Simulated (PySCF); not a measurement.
## Static response to an electric field

C₃H₁₂OSi₂.
Cartesian coordinates in Å at the GFN2-xTB level; atoms count from 1:
```xyz
18
C3H12OSi2 angstrom
C      2.4054   -1.1845   -0.5372
O      1.4558   -0.4592    0.1946
C      0.5277    0.2495   -0.5964
C     -0.5252    0.7893    0.3510
Si    -0.7455   -0.5657    1.6817
Si    -2.0907    1.3289   -0.5713
H      3.0390   -0.5162   -1.1340
H      3.0192   -1.7195    0.1850
H      1.9235   -1.9036   -1.2122
H      0.0730   -0.4385   -1.3277
H      1.0371    1.0446   -1.1636
H     -0.1065    1.6638    0.8568
H     -1.9804   -0.2521    2.4147
H     -0.9205   -1.8658    1.0339
H      0.3578   -0.5914    2.6359
H     -1.7392    2.2947   -1.6202
H     -3.0171    1.9618    0.3662
H     -2.7222    0.1702   -1.2088
```

Level: PBE0/def2-SVPD (PySCF), static field, nuclei fixed, core orbitals frozen in the response. The polarisability tensor in these axes (au):

```
x   103.87 -10.98  -1.88
y   -10.98  92.13  -6.71
z    -1.88  -6.71  96.24
```

**Question.** What are the eigenvalues, a third of the trace, and Δα (Δα² = ½Σ(αi − αj)² over the three pairs)?

**Answer.** Principal values 82.28, 99.24 and 110.72 au; mean 97.41 au = 14.44 Å³ = 16.06 × 10⁻⁴⁰ C²·m²/J; Δα = 24.78 au (25 % of the mean).

**Question.** What is the dipole moment, and where does it point?

**Answer.** (1.30, 0.03, -1.38) D, 1.90 D in size, pointing from the negative to the positive side. Measured along this direction, the outermost atoms are H13 at the negative end and H7 at the positive end.

**Question.** Give the eigenvalues of the traceless quadrupole moment Θ = ½Σq(3rr − r²1), origin at the centre of nuclear charge.

**Answer.** -3.75, -0.91, 4.65 D·Å. The values depend on the origin, since the dipole doesn't vanish. The electronic extent ⟨r²⟩ about the same centre is 1219 bohr², a root-mean-square distance of 2.27 Å for the 66 electrons.

**Question.** Find the Langevin capture rate constant for NO+ (29.998 u) meeting this molecule (120.043 u), k = 2.342 × 10⁻⁹ cm³/s × √(α in Å³ / reduced mass in u).

**Answer.** The reduced mass is 24.00 u, so k = 1.82 × 10⁻⁹ cm³/s. The formula leaves out the permanent dipole, which adds to the capture rate.

**Question.** How large is μ²/3kT at 250 K beside α?

**Answer.** In Gaussian units μ²/3kT = 34.76 Å³ against 14.44 Å³, a ratio of 2.41; the Debye molar polarisation (4π/3)N_A(α + μ²/3kT) is 124.1 cm³/mol, leaving out the vibrational part.

**Question.** Rayleigh depolarisation ratio (linearly polarised light, static tensor)?

**Answer.** ρ = 3Δα²/(45ᾱ² + 4Δα²) = 1841.8/(427015 + 2455.8) = 0.00429.

Isolated species at its GFN2-xTB geometry (one conformer only).

Cost: the TDDFT PBE0/def2-SVPD run behind this (18 atoms in its input) needed 38 s on one thread of Arm Neoverse V2, with a peak memory of 0.88 GiB. The host was shared with other jobs, which can slow a run.
